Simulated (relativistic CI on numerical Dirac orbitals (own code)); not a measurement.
# Db55+: sensitivity of the levels to the model

Base calculation: Dirac-Coulomb-Breit CI, orbitals from a KLI potential per configuration, a model potential for QED, unscaled Slater integrals.

CI space (outside the closed core [Ar] 3d10): 4s2 4p6 4d10 4f4, 4s2 4p6 4d9 4f5, 4s2 4p6 4d10 4f3 5s, 4s2 4p5 4d10 4f5, 4s2 4p6 4d10 4f3 5p, 4s2 4p6 4d10 4f2 5s2, 4s 4p6 4d10 4f5, 4s2 4p6 4d9 4f4 5s, 4s2 4p6 4d10 4f2 5s 5p, 4s2 4p6 4d10 4f3 5d, 4s2 4p6 4d9 4f3 5s2, 4s2 4p6 4d10 4f2 5s 5d, 4s2 4p6 4d10 4f2 5p2, 4s2 4p6 4d10 4f3 5f, 4p6 4d10 4f6, 4s2 4p6 4d10 4f2 5p 5d, 4s2 4p6 4d10 4f3 5g, 4s2 4p6 4d10 4f3 6s, 4s2 4p5 4d10 4f3 5s2, 4s2 4p6 4d10 4f3 6d. Levels of other configurations are missing.

Variants: (1) valence Slater integrals scaled by 0.9; (2) QED terms removed; (3) configuration mixing switched off. Shifts of the energy above 4s2 4p6 4d10 4f4 3H_4, in cm⁻¹, for the lowest level and the first level of each name with at least 55 % of one term (blank where a level changes its place among those of its configuration and J or its character, or is not in the variant):

```csv
Level,Base,Δ(1),Δ(2),Δ(3)
4s2 4p6 4d10 4f4 3H_4,0,0,0,0
4s2 4p6 4d10 4f4 3P_0,181616,-17300,-2,+3002
4s2 4p6 4d10 4f4 5I_5,208979,+3619,-793,-518
4s2 4p6 4d10 4f4 5F_1,255931,-1035,-775,+575
4s2 4p6 4d10 4f4 5D_1,379863,-12521,-791,+2893
4s2 4p6 4d10 4f4 5I_6,449249,+3259,-1553,-538
4s2 4p6 4d10 4f4 5F_2,507431,-1807,-1559,+545
4s2 4p6 4d10 4f4 3P_1,521976,-2966,-1568,+1237
4s2 4p6 4d10 4f4 3M_9,525271,-4872,-1572,-720
4s2 4p6 4d10 4f4 3L_8,530343,-4797,-1584,-395
4s2 4p6 4d10 4f4 1N_10,576993,-9862,-1590,-91
4s2 4p6 4d10 4f4 5D_0,638052,-13746,-1571,+4184
4s2 4p6 4d10 4f4 3K_7,639660,-15132,-1576,+2946
```

At this charge energies of transitions that change n are usually good to better than 1 %, and those within a shell (Δn = 0) to a few per cent.

Ionisation energy from the two ground configurations alone: base 3246.9 eV.

LS names give the leading component of a level, which can be under half, so a name can repeat, a term be missing and a line seem to break the LS rules.

Time and hardware: 4 timed runs behind this took 9.7 to 12 s of wall time each, on one thread (processor not recorded).
